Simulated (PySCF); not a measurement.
## How methods differ on the ionisation energy of Sg(61+)

Sg(61+) [Kr] 4d9 (2D) → Sg(62+) [Kr] 4d8 (3F), as a difference of total energies. Computed with PySCF 2.14 in an even-tempered Gaussian basis (18 s from 9.5 bohr⁻², ratio 2.5; 14 p from 12 bohr⁻², ratio 2.5; 8 d from 12 bohr⁻², ratio 2.5; 4 f from 59 bohr⁻², ratio 2.7; 3 g from 88 bohr⁻², ratio 2.7), with scalar relativity by spin-free X2C-1e. Correlated levels: outer shells: [Ar] 3d10 frozen; virtual orbitals above 40 to 60 times the deepest correlated orbital energy dropped. The calculations carry no spin-orbit coupling.

```json
{"method": "UHF", "ionisation energy (eV)": "4224.7"}
{"method": "LDA", "ionisation energy (eV)": "4226.3"}
{"method": "PBE", "ionisation energy (eV)": "4226.0"}
{"method": "PBE0", "ionisation energy (eV)": "4226.3"}
{"method": "r2SCAN", "ionisation energy (eV)": "4225.9"}
{"method": "MP2 (outer shells)", "ionisation energy (eV)": "4225.3"}
{"method": "SCS-MP2 (outer shells)", "ionisation energy (eV)": "4225.2"}
```

Spin-orbit coupling is strong in these open shells (close to jj coupling). The scalar numbers leave it out and a first-order estimate fails, so it can dominate the gap to the real levels.

Breit and QED terms and the two-electron picture change are absent.

For comparison: 4178 ± 12 eV (theoretical estimate listed by NIST; NIST Atomic Spectra Database, ionization energies).
